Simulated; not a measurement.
Consider the hydrogenolysis of the Se–Sn bond: `C[Se][SnH2][Cl]` + H₂ → `C[SeH]` + `[Cl][SnH3]`.

Isolated molecules relaxed with PBE0-D4/def2-TZVP; ΔE leaves out vibrations. CCSD(T)/CBS is the MP2 limit (def2-TZVPP, def2-QZVPP) plus CCSD(T) − MP2 in def2-TZVPP, frozen cores. This one scheme is used for every species. DFT in def2-TZVPP. B3LYP here is the variant with VWN-RPA as its local correlation; programs differ in this. def2 core potentials past Kr. For Se, Sn outer-core shells are correlated without core-valence functions, which leaves a few kJ/mol of doubt a bond. Scalar relativity is left out up to krypton. Each species was taken in one conformer, which may not be the lowest.

```json
{"level": "B97M-V", "ΔE (kJ/mol)": "47.9", "difference from CCSD(T)/CBS": "-22.3"}
{"level": "B3LYP-D4", "ΔE (kJ/mol)": "64.3", "difference from CCSD(T)/CBS": "-5.9"}
{"level": "r2SCANh-D4", "ΔE (kJ/mol)": "64.0", "difference from CCSD(T)/CBS": "-6.2"}
{"level": "r2SCAN0-D4", "ΔE (kJ/mol)": "62.1", "difference from CCSD(T)/CBS": "-8.1"}
{"level": "ωB97M-V", "ΔE (kJ/mol)": "58.0", "difference from CCSD(T)/CBS": "-12.2"}
{"level": "revPBE", "ΔE (kJ/mol)": "55.8", "difference from CCSD(T)/CBS": "-14.4"}
{"level": "B3LYP", "ΔE (kJ/mol)": "49.8", "difference from CCSD(T)/CBS": "-20.4"}
{"level": "MP2/def2-TZVPP", "ΔE (kJ/mol)": "69.6", "difference from CCSD(T)/CBS": "-0.6"}
{"level": "CCSD/def2-TZVPP", "ΔE (kJ/mol)": "49.9", "difference from CCSD(T)/CBS": "-20.3"}
{"level": "SCS-MP2/def2-QZVPP", "ΔE (kJ/mol)": "67.6", "difference from CCSD(T)/CBS": "-2.6"}
{"level": "CCSD(T)/CBS", "ΔE (kJ/mol)": "70.2", "difference from CCSD(T)/CBS": "0"}
```

Largest T1 diagnostic among the species: 0.012.

From PBE to PBE0 (25 % exact exchange), in def2-TZVPP and without D4, ΔE moves by −3.6 kJ/mol. The D4 term adds +14.5 kJ/mol with B3LYP and +8.2 kJ/mol with PBE0; it sums over pairs of atoms, weighted by their polarisabilities, and B3LYP, whose exchange is more repulsive, gets the larger term.

CCSD(T)/CBS has its own doubt, a few kJ/mol and more with outer-core shells, so smaller differences from it don't rank the levels.

Wall times of runs on species here (2 to 9 atoms): CCSD(T)/def2-QZVPP single point, 0.15 s on 2 threads; B3LYP-D4/def2-TZVPP single point (4 runs), 0.1 to 6.5 s each on 2 to 4 threads; r2SCANh-D4/def2-TZVPP single point (4 runs), 0.2 to 7.5 s each on 2 to 4 threads; wB97M-V/def2-TZVPP single point (4 runs), 0.15 to 15 s each on 2 to 4 threads; MP2/def2-QZVPP single point (3 runs), 4.4 to 25 s each on 2 to 4 threads; PBE0-D4/def2-TZVP vibrational analysis (4 runs), 0.15 s to 2.9 min each on 2 to 4 threads. The processor was Arm Neoverse V2 (where recorded). Some hosts were shared, and the program was a development build.
